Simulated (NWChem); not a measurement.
|  | SMILES | formula | geometry optimised at |
|---|---|---|---|
| A | C(F)(=C=CF)Cl | C3HClF2 | PBE-D3(BJ)/def2-SVP |
| B | Oc1ccco1 | C4H4O2 | PBE0/def2-SVP |
| C | [OH][Pb][SH] | PbH2SO, singlet | PBE0/def2-SVP |
| D | [Ge]([Cl])[I] | GeICl, singlet | PBE0/def2-SVP |

### Question
Rank by dipole moment, lowest first, as NWChem gives it at PBE/def2-SVP; def2 core potentials past Kr. Flexible species stand in one conformer each, which need not be the lowest.

### Answer
A (1.19 D), D (1.51 D), B (1.79 D), C (2.28 D)
